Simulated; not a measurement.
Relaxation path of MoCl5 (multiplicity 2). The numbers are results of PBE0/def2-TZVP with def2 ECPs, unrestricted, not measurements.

SMILES: [Cl][Mo]([Cl])([Cl])([Cl])[Cl]
```xyz
6

Mo     0.0007    -0.0207    -0.0022
Cl     1.8781    -0.4174    -1.1501
Cl     0.9728    -1.0014     1.8814
Cl    -0.9878     1.0268    -1.8742
Cl    -1.5846    -1.5033     0.0047
Cl    -0.2791     1.9160     1.1405
```
Charge 0, spin multiplicity 2.

Energy above the end point at the optimiser's evaluations (trial steps that it rejected included):

| evaluation | kcal/mol |
|---|---|
| 1 | 2.08 |
| 2 | 0.41 |
| 3 | 0.03 |
| 4 | 0.03 |
| 5 | 0.00 |
| 6 | 0.00 |
| 7 | 0.00 |
| 8 | 0.00 |
| 9 | 0.00 |

Distances along the way (Å):

```
evaluation  Mo1–Cl4  Mo1–Cl3  Mo1–Cl6
----------  -------  -------  -------
1              2.36     2.34     2.27
2              2.28     2.28     2.22
4              2.29     2.29     2.23
5              2.29     2.29     2.23
7              2.29     2.29     2.23
9              2.29     2.29     2.23
```

Outcome: the intended bonds are there, in a shape that is trigonal bipyramidal; minimum (C2v). Spin–orbit coupling is left out, which matters for heavy atoms. No other multiplicity that converged ends lower. <S²> = 0.76.
